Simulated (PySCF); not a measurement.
Species: OsCp(CO)2(GeH3), C7H8GeO2Os (singlet state).
SMILES: `[O+]#[C-]->[Os+]1234([GeH3])(<-[C-]#[O+])<-[cH]5[cH]->1[cH]->2[cH-]->3[cH]->45`

The closed-shell ground state was solved at several levels (PySCF, density fitting, gas phase). Isolated species at its PBE0-D3(BJ)/def2-SVP geometry, gas phase. Atoms past krypton carry effective core potentials; spin–orbit coupling is left out.

```
                                          level  basis functions  total energy (Eh)  HOMO (eV)  LUMO (eV)  gap (eV)  dipole (D)
 PBE/pcSseg-1 (pcSseg-2 on Ge, def2-TZVP on Os)              296         -2589.0884      -5.81      -1.73      4.08        4.59
PBE0/pcSseg-1 (pcSseg-2 on Ge, def2-TZVP on Os)              296         -2589.0768      -6.84      -0.77      6.07        4.75
                            CAM-B3LYP/def2-SVPD              323         -2589.1009      -8.01       0.21      8.22        4.70
```

Question: Estimate the row for B3LYP/pcSseg-1 (pcSseg-2 on Ge, def2-TZVP on Os), a basis of 296 functions; the other rows only guide the guess.

Answer: Total energy -2589.8996 Eh, HOMO -6.61 eV, LUMO -0.99 eV, gap 5.62 eV, dipole 4.77 D.

Question: Over all these levels, which gives the widest orbital gap and which the narrowest?

Answer: CAM-B3LYP/def2-SVPD (range-separated hybrid) has the widest, 8.22 eV, and PBE/pcSseg-1 (pcSseg-2 on Ge, def2-TZVP on Os) (GGA) the narrowest, 4.08 eV. Functional and basis both differ between the two, so the spread mixes both effects.

Question: In the pcSseg-1 (pcSseg-2 on Ge, def2-TZVP on Os) basis, how does the gap go with the fixed share of exact exchange?

Answer: PBE (0 %) 4.08 eV; B3LYP (20 %) 5.62 eV; PBE0 (25 %) 6.07 eV. Each rise in the share widens the gap here.

Question: How far do the dipole and the HOMO energy spread over the levels?

Answer: The dipole runs from 4.59 to 4.77 D (mean 4.70 D) and the HOMO from -8.01 to -5.81 eV.

Cost: 4 timed runs behind this (inputs of 19 atoms) took 96 s to 4.5 min of wall time each, on one thread of Arm Neoverse V1. Among them: TDDFT CAM-B3LYP/def2-SVPD, 4.5 min. The hosts were shared with other jobs, which can slow a run.
